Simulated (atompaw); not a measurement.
LDA (PW92) PAW (atompaw) dataset for Ca (Z = 20), scalar-relativistic all-electron reference.

| Property | Result |
| --- | --- |
| Element | Ca (Z = 20) |
| Generator | atompaw 4.2.0.5 |
| Type | PAW |
| Functional | LDA (PW92) |
| Relativity | scalar-relativistic |
| Frozen core | [Ne] |
| Valence charge | 10 |
| Reference configuration | 3s2 3p6 3d0 4s1 4p1 |
| Partial waves | 3s (bound): rc 1.65 bohr; 4s (bound): rc 2.20 bohr; 3p (bound): rc 1.50 bohr; 4p (bound): rc 2.05 bohr; 3d (bound, empty): rc 2.20 bohr; 3d channel at 2.5 Ry: rc 1.60 bohr |
| Local potential | troulliermartins scheme with l = 3 at -0.5 Ry, radius 1.75 bohr |
| Core correction | smooth core density matched at 1.85 bohr |
| Augmentation charge | sinc compensation charge, radius 2.05 bohr; PAW radius 2.20 bohr; waves and projectors: custom rrkj vanderbiltortho |

All-electron outer shells of the reference configuration (LDA (PW92), scalar-relativistic, ld1.x):

| shell | level (eV) | outermost node (bohr) | outermost maximum (bohr) |
| --- | --- | --- | --- |
| 2s | -414.51 | 0.10 | 0.30 |
| 2p | -335.97 | – | 0.25 |
| 3s | -48.20 | 0.45 | 0.99 |
| 3p | -29.33 | 0.42 | 1.04 |
| 4s | -4.54 | 1.43 | 3.25 |
| 3d | -3.24 | – | 1.26 |
| 4p | -1.99 | 1.62 | 4.23 |

Question: Estimate the cutoffs (Ry, on a coarse ladder) from which the occupation-weighted sum of valence levels, in a spherical-Bessel basis at the reference potential, stays within 10 and 1 mRy of its value at 400 Ry.

Answer: 35 Ry and 60 Ry.

Question: Does the potential have ghost states?

Answer: No extra level below or beside the all-electron valence levels (s, p, d, f tested).

Question: Is the overlap operator S = 1 + Σ q|β⟩⟨β| positive definite (Bessel basis up to 400 Ry)?

Answer: Yes: its lowest eigenvalue is 0.08 (s channel).

The atompaw run behind this needed 7.1 s of wall time on one thread (processor not recorded).
